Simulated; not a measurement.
The gradient vanishes at this geometry of O(SiH3)2 (point group Cs).

```xyz
9

O     -0.0008     0.0000    -0.4788
Si     1.5729     0.0000    -0.0394
H      1.6999     0.0000     1.4426
H      2.2322    -1.2116    -0.5871
H      2.2322     1.2116    -0.5871
Si    -1.5728     0.0000    -0.0341
H     -2.4022     0.0000    -1.2631
H     -1.8807    -1.2094     0.7734
H     -1.8807     1.2094     0.7734
```
Charge 0, spin multiplicity 1.

**Question.** Is this stationary point a minimum or a saddle point for PBE0/def2-TZVP, restricted as run? Give the evidence from the Hessian.

**Answer.** First-order saddle, 53i cm⁻¹. Harmonic wavenumbers (cm⁻¹): 53i, 8, 83, 598, 714, 718 (the lowest ones). The lowest imaginary mode moves mainly H4, H5, H3, H8, H9. Stepping along it and relaxing lowers the energy by 0.16 kcal/mol: the bonds are kept, in a shape that is bent, 149° (that point against this one: another conformation, H–Si–O–Si torsions 51/52/68/69/171/172° against 0/60/120/180°), and the point group is then Cs (minimum).
